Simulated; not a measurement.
Polarisability of neutral silver, [Kr] 4d10 5s1, at imaginary frequency. Method: non-relativistic Kohn-Sham, LB94 model potential, spin-polarised, spherical densities, point nucleus; open shells are filled with parallel spins first (spin-orbit coupling, left out, can overturn this in heavy ions); relativity is left out, which matters for an element this heavy; computed with a radial shooting solver on a logarithmic mesh with Libxc functionals. Response by self-consistent Sternheimer equations with the Hartree and adiabatic LDA kernel.

| w (hartree) | alpha1(iw) (bohr^3) | alpha2(iw) (bohr^5) |
|---|---|---|
| 0.00266 | 38.76 | 295.0 |
| 0.0143 | 38.54 | 294.3 |
| 0.0360 | 37.39 | 290.2 |
| 0.0697 | 34.19 | 278.0 |
| 0.118 | 28.56 | 251.8 |
| 0.186 | 21.83 | 209.3 |
| 0.280 | 15.85 | 157.1 |
| 0.413 | 11.32 | 107.0 |
| 0.605 | 7.995 | 67.44 |
| 0.892 | 5.506 | 39.98 |
| 1.35 | 3.568 | 22.26 |
| 2.12 | 2.057 | 11.32 |
| 3.59 | 0.9712 | 4.904 |
| 6.94 | 0.3373 | 1.570 |
| 17.5 | 0.07414 | 0.2760 |

Static values: alpha1 = 38.76 bohr^3 (5.744 angstrom^3; uncoupled 61.40), alpha2 = 295.0 bohr^5, alpha3 = 4616 bohr^7. C6 = 279.6, C8 = 11810, triple-dipole C9 = 7097 atomic units. One-pole (London) frequency 4 C6 / (3 alpha1^2) = 0.248 hartree, against 0.315 for minus the highest occupied eigenvalue. Recommended static value: 55 bohr^3 (Schwerdtfeger and Nagle, 2023 table).

The run behind this took 1.1 s of wall time on one thread (processor not recorded).
